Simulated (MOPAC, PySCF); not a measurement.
C₆H₁₇InN₂, SMILES `C[CH2][In]([N](C)C)[N](C)C`, neutral singlet in the gas phase. 

Cartesian coordinates (Å):
```xyz
26

C     -1.2811     3.0518     0.3292
C     -0.3357     2.3896    -0.6763
In     0.0949     0.2882    -0.2458
N      2.0092    -0.4413     0.0139
C      3.1308     0.4572     0.1499
C      2.3845    -1.8330     0.0648
N     -1.4544    -1.0652    -0.0386
C     -1.3621    -2.3967     0.5070
C     -2.7857    -0.7185    -0.4761
H     -0.8616     3.0588     1.3561
H     -1.4876     4.1102     0.0565
H     -2.2614     2.5355     0.3861
H      0.6418     2.9109    -0.7236
H     -0.7571     2.4128    -1.7026
H      3.6569     0.3429     1.1331
H      2.8111     1.5177     0.0746
H      3.9081     0.2898    -0.6401
H      3.1480    -2.0880    -0.7147
H      1.5136    -2.4954    -0.1086
H      2.8358    -2.1239     1.0489
H     -0.3471    -2.6055     0.8989
H     -2.0761    -2.5477     1.3575
H     -1.6018    -3.1938    -0.2445
H     -3.1610    -1.3871    -1.2941
H     -2.8252     0.3209    -0.8645
H     -3.5370    -0.7904     0.3528
```
Charge 0, spin multiplicity 1.

All levels are single points at this geometry (PBE-D3(BJ)/def2-SVP); Pople sets use spherical d functions. Orbital energies aren't observables, and empty levels follow the basis.

```csv
level,HOMO (eV),LUMO (eV),gap (eV),dipole (D),"vertical IE, Delta-SCF (eV)"
PBE-D3(BJ)/def2-TZVP in PySCF,-4.23,-1.33,2.89,0.99,–
B3LYP/6-311+G** (LANL2DZ on In) in PySCF,-5.25,-0.75,4.51,1.09,–
B3LYP/6-31G* (LANL2DZ on In) in PySCF,-4.94,-0.41,4.53,0.95,6.66
B3LYP/LANL2DZ in PySCF,-4.87,-0.30,4.56,0.81,–
BP86/6-31G* (LANL2DZ on In) in PySCF,-4.04,-0.93,3.11,0.84,–
M06-2X/6-31G* (LANL2DZ on In) in PySCF,-6.47,0.20,6.67,0.97,–
PBE/6-31G* (LANL2DZ on In) in PySCF,-3.92,-0.90,3.03,0.83,–
SVWN5/6-31G* (LANL2DZ on In) in PySCF,-4.00,-1.00,3.00,0.79,–
HF/6-31G* (LANL2DZ on In) in PySCF,-8.37,2.13,10.49,1.23,–
AM1 in MOPAC,-8.14,-0.76,7.39,1.15,–
PM3 in MOPAC,-8.20,-1.76,6.44,0.67,–
PM6 in MOPAC,-7.48,0.94,8.42,0.63,–
PM7 in MOPAC,-7.26,0.35,7.61,0.17,–
```
